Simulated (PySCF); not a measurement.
# What settings do to a single point of [Eu(MeCOO)]2+

The sound run of [Eu(MeCOO)]2+ (singlet in the valence; each metal's 4f electrons, 6 of them, lie in its core potential, out of spins and levels) uses PySCF 2.14.0, RKS TPSS, Eu lcecp-1-SVP with ECP52, O def2-SVP, C def2-SVP, H def2-SVP; non-relativistic Hamiltonian with scalar-relativistic core potentials where named; density fitting; no spin-orbit coupling, grid (50, 194), threshold 1e-8 Eh and 55 cycles, at the relaxed geometry:

```xyz
8

Eu    0.0173    0.0000   -0.5233
O     1.0907    0.0000    1.3345
O    -1.1029    0.0000    1.3132
C    -0.0156    0.0000    2.0561
C    -0.0268    0.0000    3.5200
H    -1.0537    0.0000    3.9117
H     0.5455   -0.8808    3.8808
H     0.5455    0.8808    3.8808
```

There Eu1 has a Mulliken charge of 1.83 e and the dipole about the centre of mass is 1.81 D. Each run below changes one thing and starts from free metal ions and neutral atoms unless it says otherwise; with 55 cycles, smearing, a level shift and second-order steps follow where DIIS fails, and their cycles count. Energy shifts count from the sound run. On f atoms grids over 110 angular points are at least (60, 302).

```tsv
change	outcome	cycles	energy shift (eV)	largest force component (eV/Å)	charge on Eu1 (e)	dipole about the centre of mass (D)
grid (99, 590)	converged	12	-0.0017	0.02	1.83	1.81
cycle limit 8	not converged	8	–	–	–	–
```

Problem. One further run converged with energy shift (eV) 2.83, largest force component (eV/Å) 5.50, charge on Eu1 (e) 1.91, dipole about the centre of mass (D) 2.06. Which change was it?
A. H6 put 0.8 Å from Eu1, limit 85 cycles
B. start from a density of up to 30 smeared cycles (not counted)
C. all coordinates × 1.12

Solution. C.

Problem. And the other changes listed?

Solution. 
| change | outcome | cycles | energy shift (eV) | largest force component (eV/Å) | charge on Eu1 (e) | dipole about the centre of mass (D) |
| --- | --- | --- | --- | --- | --- | --- |
| H6 put 0.8 Å from Eu1, limit 85 cycles | converged | 21 | 39.71 | 136.52 | 2.19 | 3.31 |
| start from a density of up to 30 smeared cycles (not counted) | converged | 9 | 0.0000 | 0.02 | 1.83 | 1.81 |

Unsound on purpose, so not properties of the compound: H6 put 0.8 Å from Eu1, limit 85 cycles.

Forces carry noise of the integration grid, about 0.01 to 0.03 eV/Å.

No frequency check is given that shows the relaxed geometry to be a minimum. An lcecp potential fixes the number of 4f electrons, so in runs with it no electron can move into or out of that shell.

Time and hardware: 7 timed runs behind this (inputs of 8 atoms; 1 unconverged or failed) lasted 3.1 to 34 s of wall time each (median 9.7 s), on 2 threads of Arm Neoverse V2. The hosts were shared, so the times are rough.
